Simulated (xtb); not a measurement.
HgI₂, charge +3, doublet, at a GFN2-xTB geometry of the parent state (such geometries of metal compounds can be far from the true shape) (a state made from the parent by changing its charge; the spin is typed, not shown lowest). So highly charged an ion lies far outside the domain of GFN0-xTB, which takes its charges from a classical electronegativity-equilibration model, not from the orbitals: the energy is no guide to ionization energies. The run spreads the unpaired electron evenly over two degenerate orbitals.

Input for xtb:
```
$ xtb mol.xyz --gfn 0 --chrg 3 --uhf 1 --json

# file mol.xyz
3

Hg     0.00000000     0.00000000     0.00000000
I      0.00000000     0.00000000     2.68280601
I     -0.00000000    -0.00000000    -2.68280601
```

### Question
What does this run give for the partial charges in atom order, total energy?

### Answer

```yaml
partial_charges_in_atom_order: Hg1 0.99, I2 1.00, I3 1.00
total_energy: -0.7608 Eh
```
